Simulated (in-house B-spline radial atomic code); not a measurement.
Successive ionisation energies of neptunium; each step leads to the configuration of the next row (after the last: [Kr] 4d3/2(4) 4d5/2(2)). Dirac energy differences include first-order Breit, QED and recoil terms. NIST's values go from ground level to ground level; the uncertainty of those that are theory runs from under 0.1 % in few-electron ions to several per cent in heavy many-electron ones. Computed with a radial B-spline atomic code at the basis-set limit: Dirac-Hartree-Fock, jj configuration that fills j = l - 1/2 first, finite nuclei.

A number in brackets counts the electrons of a j subshell.

```csv
ion,configuration,ionisation energy (eV),tabulated value (eV),tabulated kind,computed minus tabulated (eV),highest orbital,largest mean radius (bohr)
Np35+,[Kr] 4d10 4f5/2(6) 4f7/2(6),1491.7,1430,tabulated theory,61.7,4f7/2,0.34249
Np36+,[Kr] 4d10 4f5/2(6) 4f7/2(5),1558.2,1510,tabulated theory,48.2,4f7/2,0.34038
Np37+,[Kr] 4d10 4f5/2(6) 4f7/2(4),1625.8,1590,tabulated theory,35.8,4f7/2,0.33828
Np38+,[Kr] 4d10 4f5/2(6) 4f7/2(3),1694.4,1670,tabulated theory,24.4,4f7/2,0.33619
Np39+,[Kr] 4d10 4f5/2(6) 4f7/2(2),1764.0,1740,tabulated theory,24.0,4f7/2,0.33412
Np40+,[Kr] 4d10 4f5/2(6) 4f7/2(1),1834.7,1820,tabulated theory,14.7,4f7/2,0.33205
Np41+,[Kr] 4d10 4f5/2(6),1929.0,1910,tabulated theory,19.0,4f5/2,0.33001
Np42+,[Kr] 4d10 4f5/2(5),2002.2,1990,tabulated theory,12.2,4f5/2,0.32829
Np43+,[Kr] 4d10 4f5/2(4),2076.4,2070,tabulated theory,6.4,4f5/2,0.32663
Np44+,[Kr] 4d10 4f5/2(3),2151.6,2140,tabulated theory,11.6,4f5/2,0.32497
Np45+,[Kr] 4d10 4f5/2(2),2227.8,2230,tabulated theory,-2.2,4f5/2,0.32331
Np46+,[Kr] 4d10 4f5/2(1),2305.1,2310,tabulated theory,-4.9,4f5/2,0.32167
Np47+,[Kr] 4d10,2675.3,2675,tabulated theory,0.3,4d5/2,0.32002
Np48+,[Kr] 4d3/2(4) 4d5/2(5),2747.1,2745,tabulated theory,2.1,4d5/2,0.3187
Np49+,[Kr] 4d3/2(4) 4d5/2(4),2819.5,2817,tabulated theory,2.5,4d5/2,0.31739
Np50+,[Kr] 4d3/2(4) 4d5/2(3),2892.6,2894,tabulated theory,-1.4,4d5/2,0.31608
```

Cost: 17 timed runs behind this needed 0.42 to 0.93 s of wall time each (median 0.6 s), on one thread (processor not recorded).
